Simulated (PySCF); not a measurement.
F₄Ga₂H₂, neutral, multiplicity 1. Atoms are numbered in the order given.

```xyz
8

Ga    -0.4224     1.4242     0.0000
Ga     0.4224    -1.4242     0.0000
H      1.8942    -1.8621     0.0000
F      1.0245     2.4051     0.0000
F      0.0000     0.0000     1.2339
H     -1.8942     1.8621     0.0000
F      0.0000     0.0000    -1.2339
F     -1.0245    -2.4051     0.0000
```

Geometry optimised at TPSSh-D3(BJ)/def2-SVP. The isomer is the one that the SMILES or the coordinates give; other isomers of the formula were not compared.

The numbers are results of PBE/def2-TZVP run with PySCF, not measurements.

Computed frontier levels, gap, dipole moment and polarisability:
```json
{
  "highest_occupied_level": "-8.66 eV",
  "lowest_empty_level": "-1.81 eV",
  "orbital_gap": "6.85 eV",
  "dipole_moment": "0.00 D",
  "quadrupole, principal values (traceless, Buckingham form, about the centre of nuclear charge)": "-16.56, 4.09, 12.47 D·Å",
  "mean_static_polarisability": "51.2 bohr³ (7.58 Å³)",
  "polarisability_principal_values": "41.2, 52.4, 59.8 bohr³"
}
```
